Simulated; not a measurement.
Species: Es26+. Configuration: [Xe] 4f14 5d5.

All-electron calculation, scalar-relativistic Kohn-Sham, PBE, spin-unpolarised, spherical densities, point nucleus. Program: a radial shooting solver on a logarithmic mesh with Libxc functionals.

Energy parts (eV):
| part | energy |
|---|---|
| total | -913471.97 |
| kinetic | 1117584.48 |
| electron-nucleus | -2301208.51 |
| Hartree | 284097.42 |
| exchange-correlation | -13945.35 |

Orbitals (lengths in bohr, moments of r in powers of bohr; <r^-3> diverges for s and p1/2; r(max) is where P^2 peaks):
orbital  occ.  eigenvalue (eV)  <r^-3>  <1/r>    r(max)
1s          2        -140065.5       -  142.0  0.007034
2s          2        -27508.70       -  33.45   0.04287
2p          6        -22290.26   65430  26.56   0.03757
3s          2        -7608.903       -  12.22    0.1220
3p          6        -6185.838   16370  10.32    0.1269
3d         10        -5102.106    1688  9.481    0.1041
4s          2        -2503.814       -  5.372    0.2703
4p          6        -2038.548    4524  4.621    0.2927
4d         10        -1624.156   433.9  4.179    0.2947
4f         14        -1204.795   100.9  3.853    0.2514
5s          2        -1049.007       -  2.579    0.5424
5p          6        -888.4192    1338  2.252    0.5997
5d          5        -731.6613   122.2  2.004    0.6499

The highest occupied level is 5d at -731.66 eV. For comparison, the ionisation energy in NIST's Atomic Spectra Database is 738 eV (theoretical). In exact Kohn-Sham theory the highest level is minus the ionisation energy, but local and semilocal functionals leave it too shallow, through self-interaction and a potential that decays too fast; potentials with the right tail come closer.

Beside tabulated values, note that spin-unpolarised runs miss the spin-polarisation part of the exchange energy of open shells, and scalar-relativistic runs lack spin-orbit coupling.

Run time: the calculation behind this took 0.15 s (wall time) on one thread (processor not recorded).
